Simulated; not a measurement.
`C[SiH](C)Br` + `C[Si](O)(O)Br` → `C[SiH2]Br` + `CO[Si](C)(O)Br`  (redistribution)

Gas-phase electronic energies from the program, PBE0-D4/def2-TZVP geometries. CCSD(T)/CBS adds triple-zeta CCSD(T) − MP2 to the extrapolated MP2 energy (def2 sets, frozen cores). DFT in def2-TZVPP. B3LYP here is the variant with VWN-RPA as its local correlation; programs differ in this. For Br outer-core shells are correlated without core-valence functions, which leaves a few kJ/mol of doubt a bond. Scalar relativity is left out up to krypton. Each species was taken in one conformer, which may not be the lowest.

`C[SiH](C)Br`:

Cartesian coordinates in Å:
```
C 0.034 -1.580 -0.194
Si 0.581 0.127 0.306
C -0.739 1.410 0.036
Br 2.366 0.683 -0.927
H -0.261 -1.599 -1.245
H -0.822 -1.892 0.412
H 0.838 -2.304 -0.050
H 1.043 0.138 1.717
H -1.046 1.433 -1.012
H -1.616 1.180 0.648
H -0.378 2.403 0.310
```

`C[Si](O)(O)Br`:

Z-matrix (Å, degrees):
```
C
Si 1 1.840
H 1 1.091 2 110.6
H 1 1.091 2 110.8 3 -120.5
H 1 1.093 2 109.6 3 119.7
O 2 1.636 1 113.9 3 -178.6
O 2 1.627 1 107.4 3 -57.3
Br 2 2.244 1 109.5 3 62.7
H 6 0.958 2 117.5 1 -101.9
H 7 0.959 2 117.9 1 -175.2
```

`C[SiH2]Br`:

Z-matrix (Å, degrees):
```
C
Si 1 1.858
H 1 1.092 2 110.7
H 1 1.094 2 109.9 3 119.8
H 1 1.092 2 110.7 3 -120.4
Br 2 2.229 1 109.7 3 60.1
H 2 1.483 1 111.7 3 178.6
H 2 1.483 1 111.7 3 -58.3
```

`CO[Si](C)(O)Br`:

Cartesian coordinates in Å:
```
C -0.059 1.903 -0.749
O 0.707 0.971 -0.021
Si 0.177 -0.405 0.667
C -0.316 -1.713 -0.533
O 1.366 -0.995 1.606
Br -1.599 0.134 1.926
H 0.584 2.749 -0.995
H -0.908 2.262 -0.160
H -0.434 1.469 -1.682
H -0.678 -2.598 -0.006
H -1.112 -1.358 -1.190
H 0.544 -1.998 -1.145
H 1.727 -0.422 2.284
```

Question: Is it downhill or uphill in electronic energy at CCSD(T)/CBS, and by how much? (An estimate is asked.)

Answer: the program gave: Uphill: ΔE = +25.2 kcal/mol.

Question: What do these levels give: PBE-D4, r2SCAN-D4, PBE0-D4, B3LYP-D4, B2PLYP, PBE0, SCS-MP2/def2-TZVPP, CCSD(T)/def2-TZVPP, HF/def2-QZVPP, MP2/def2-QZVPP, SCS-MP2/def2-QZVPP, CCSD/CBS(def2)? (An estimate is asked.)

Answer: The calculation gave: PBE-D4 24.6, r2SCAN-D4 25.4, PBE0-D4 25.0, B3LYP-D4 23.2, B2PLYP 24.1, PBE0 25.0, SCS-MP2/def2-TZVPP 24.1, CCSD(T)/def2-TZVPP 24.4, HF/def2-QZVPP 21.2, MP2/def2-QZVPP 26.6, SCS-MP2/def2-QZVPP 24.6, CCSD/CBS(def2) 25.0 kcal/mol.

Largest T1 diagnostic among the species: 0.010.

In def2-TZVPP, CCSD(T) changes the Hartree–Fock value by +3.0 kcal/mol (the triples alone add +0.2 kcal/mol) and MP2 changes it by +4.8 kcal/mol.

Wall times of runs on species here (8 to 13 atoms): PBE-D4/def2-TZVPP single point (4 runs), 1.1 to 7.5 s each on 2 to 4 threads, plus one NVIDIA H100 GPU for one of the runs; r2SCAN-D4/def2-TZVPP single point (4 runs), 1.9 to 9.1 s each on 2 to 4 threads, plus one NVIDIA H100 GPU for one of the runs; CCSD(T)/def2-TZVPP single point (4 runs), 9 to 92 s each on 2 to 4 threads, plus one NVIDIA H100 GPU for 2 of the runs; PBE0-D4/def2-TZVP vibrational analysis (3 runs), 42 s to 2 min each on 2 to 4 threads, plus one NVIDIA H100 GPU for one of the runs. They ran on AMD EPYC 7R13 or Intel Xeon at 2.6 GHz (where recorded). Some hosts and some GPUs were shared with other jobs. The program was a development build.
